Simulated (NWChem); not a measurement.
|  | SMILES | formula | geometry optimised at |
|---|---|---|---|
| A | [Br][AlH][O]C | CH4AlBrO | PBE0/def2-SVP |
| B | [O](C)[AlH][F] | CH4AlFO | PBE0/def2-SVP |
| C | C[O][AlH][Cl] | CH4AlClO | PBE0/def2-SVP |
| D | [O]([AlH][I])C | CH4AlIO | PBE0/def2-SVP |

Rank by static isotropic polarisability, lowest first, as NWChem gives it at PBE/def2-SVPD; def2 core potentials past Kr. Flexible species stand in one conformer each, which need not be the lowest.

B (44.8 bohr³), C (59.5 bohr³), A (68.1 bohr³), D (83.2 bohr³)
